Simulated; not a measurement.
Reactions of `N[C](=O)[GeH2][OH]`.

Isolated molecules relaxed with PBE0-D4/def2-TZVP; ΔE leaves out vibrations. CCSD(T)/CBS is the MP2 limit (def2-TZVPP, def2-QZVPP) plus CCSD(T) − MP2 in def2-TZVPP, frozen cores. This one scheme is used for every species. DFT in def2-TZVPP. def2 core potentials past Kr. For Br, Ge, Se, Te outer-core shells are correlated without core-valence functions, which leaves a few kJ/mol of doubt a bond. Scalar relativity is left out up to krypton. Each species was taken in one conformer, which may not be the lowest.

```tsv
reaction	ωB97M-V (eV)	MP2/CBS(def2) (eV)	CCSD/CBS(def2) (eV)	CCSD(T)/CBS(def2) (eV)
`N[C](=O)[GeH2][OH]` + HCl → `N[C](=O)[GeH2][Cl]` + H₂O	-0.57	-0.62	-0.58	-0.57
`N[C](=O)[GeH2][OH]` + `C[SiH2]O` → `C[SiH](O)[GeH2][OH]` + `NC=O`	-0.17	-0.16	-0.20	-0.18
`N[C](=O)[GeH2][OH]` + CH₃OH → `C[O][GeH2][OH]` + `NC=O`	-0.53	-0.56	-0.57	-0.53
`N[C](=O)[GeH2][OH]` + `CSC=O` → `C[S][GeH2][OH]` + `NC(=O)C=O`	-0.44	-0.45	-0.51	-0.45
`N[C](=O)[GeH2][OH]` + H₂ → `NC=O` + `[OH][GeH3]`	-0.33	-0.27	-0.38	-0.31
`N[C](=O)[GeH2][OH]` + `C[SeH]` → `C[Se][GeH2][OH]` + `NC=O`	-0.84	-0.93	-0.87	-0.86
`N[C](=O)[GeH2][OH]` + NH₃ → `NC(N)=O` + `[OH][GeH3]`	-0.21	-0.12	-0.19	-0.13
`N[C](=O)[GeH2][OH]` + HBr → `[OH][GeH2][Br]` + `NC=O`	-1.09	-1.12	-1.11	-1.07
`N[C](=O)[GeH2][OH]` → `NC=O` + `[OH][GeH]`	0.82	1.00	0.85	0.90
`N[C](=O)[GeH2][OH]` + H₂Te → `[OH][GeH2][TeH]` + `NC=O`	-0.84	-0.97	-0.90	-0.88
```

Largest T1 diagnostic: 0.016, for `NC(=O)C=O`.

Wall-clock times of runs on species here (2 to 13 atoms): PBE0-D4/def2-TZVPP single point (23 runs), 0.05 to 9 s each on 2 to 4 threads, plus one NVIDIA H100 GPU for one of the runs; PBE0-D4/def2-TZVP vibrational analysis (19 runs), 0.15 s to 2.1 min each on 2 to 4 threads. They ran on various AMD EPYC, Arm Neoverse and Intel Xeon processors (where recorded). Some hosts and some GPUs were shared, and the program was a development build.
